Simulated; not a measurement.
System: CsCl, net charge 0, singlet state. 
Geometry from a B3LYP-D3(BJ)/def2-TZVP optimisation:
```
Cl
Cs 1 2.9596
```
Charge 0, spin multiplicity 1.

Parts of the frozen-core correlation energy in def2-SVP (hartree). Frozen orbitals: 9; correlated occupied orbitals by spin: 4 and 4; virtual: 29 and 29. Spin-orbit coupling is left out. Past Kr the def2 sets carry scalar-relativistic core potentials.

| term | value |
|---|---|
| reference (HF) | -479.29282 |
| MP2 opposite-spin | ___ |
| MP2 same-spin | ___ |
| CCSD correlation | ___ |
| (T) | -0.00199 |
| CCSDT minus CCSD(T) | -0.00017 |
| CCSDT(Q) minus CCSD(T) | -0.00038 |
| T1 diagnostic | 0.009 |
| largest doubles amplitude | 0.038 |

Problem. Some entries are withheld; supply them.

Solution. 
- MP2 opposite-spin, value: -0.10008
- MP2 same-spin, value: -0.03695
- CCSD correlation, value: -0.14854
